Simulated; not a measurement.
CH5F2NOSi can be A, `N[SiH](F)OCF`, or B, `NC(F)O[SiH2]F`.

Isolated molecules relaxed with PBE0-D4/def2-TZVP; ΔE leaves out vibrations. CCSD(T)/CBS is the MP2 limit (def2-TZVPP, def2-QZVPP) plus CCSD(T) − MP2 in def2-TZVPP, frozen cores. DFT in def2-TZVPP. B3LYP here is the variant with VWN-RPA as its local correlation; programs differ in this. One conformer a species, not always the lowest.

**Question.** Which is lower in electronic energy at CCSD(T)/CBS, and by how much? (An estimate is asked.)

**Answer.** The program gave: A, by 23.6 kcal/mol.

**Question.** Give E(B) − E(A) in kcal/mol with ωB97M-V, HF/def2-TZVPP, B3LYP, B3LYP-D4, PBE-D4, B2PLYP, CCSD/def2-TZVPP. (Best estimate.)

**Answer.** The calculation gave: ωB97M-V 22.6, HF/def2-TZVPP 23.5, B3LYP 22.6, B3LYP-D4 22.8, PBE-D4 20.9, B2PLYP 23.0, CCSD/def2-TZVPP 23.1. None reverses the order clearly.

Largest T1 diagnostic: 0.012.

From PBE to PBE0 (25 % exact exchange), in def2-TZVPP and without D4, E(B) − E(A) moves by +1.0 kcal/mol.

Wall-clock times of runs on species here (11 atoms): PBE-D4/def2-TZVPP single point (2 runs), 2.6 to 2.9 s each; CCSD(T)/def2-TZVPP single point (2 runs), 5.3 to 6.3 min each. They ran on 4 threads of Arm Neoverse V1 or Arm Neoverse V2. The hosts were shared with other jobs. The program was a development build.
